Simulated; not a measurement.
Neutral rutherfordium, 104 electrons, occupied as [Rn] 5f14 6d1 7s2 7f1 (not the ground configuration). All-electron calculation, Dirac Kohn-Sham, PBE, spin-unpolarised, spherical densities, point nucleus; open shells fill j = l - 1/2 first. Program: a radial shooting solver on a logarithmic mesh with Libxc functionals.

Radial electron density D(r) = 4 pi r^2 rho(r):

| r (bohr) | D(r) (e/bohr) |
|---|---|
| 0.002728 | 122.7 |
| 0.003305 | 139.5 |
| 0.004005 | 154.9 |
| 0.004853 | 167.1 |
| 0.00588 | 174.4 |
| 0.007124 | 175.7 |
| 0.008633 | 171.1 |
| 0.01046 | 162.3 |
| 0.01267 | 153.5 |
| 0.01536 | 150.1 |
| 0.01861 | 156.7 |
| 0.02255 | 173.5 |
| 0.02732 | 194.1 |
| 0.0331 | 206.8 |
| 0.04011 | 202.4 |
| 0.0486 | 184.3 |
| 0.05888 | 170.3 |
| 0.07135 | 177.4 |
| 0.08645 | 199.3 |
| 0.1047 | 206.0 |
| 0.1269 | 179.4 |
| 0.1538 | 145.0 |
| 0.1863 | 140.5 |
| 0.2276 | 156.7 |
| 0.2758 | 145.6 |
| 0.3341 | 102.3 |
| 0.4049 | 66.91 |
| 0.4906 | 58.72 |
| 0.5944 | 58.08 |
| 0.7202 | 48.86 |
| 0.8727 | 35.47 |
| 1.057 | 24.39 |
| 1.281 | 15.96 |
| 1.552 | 9.415 |
| 1.881 | 5.043 |
| 2.279 | 2.723 |
| 2.762 | 1.612 |
| 3.346 | 0.9469 |
| 4.054 | 0.4630 |
| 4.912 | 0.1718 |
| 5.952 | 0.05100 |
| 7.212 | 0.02125 |
| 8.739 | 0.02203 |
| 10.59 | 0.02608 |
| 12.83 | 0.01983 |
| 15.55 | 0.006788 |
| 22.82 | 0.01111 |
| 27.65 | 0.04342 |
| 33.51 | 0.05483 |
| 40.6 | 0.01903 |
| 49.19 | 0.002104 |

D(r) has 7 maxima, at r = 0.00674, 0.0347, 0.0990, 0.239, 0.540, 10.8, 31.9 bohr, and minima at 0.0150, 0.0613, 0.173, 0.491, 7.75 bohr, inside which lie 2.15, 10.70, 30.41, 64.08, 103.03 electrons.

The calculation behind this took 0.5 s of wall time on one thread (processor not recorded).
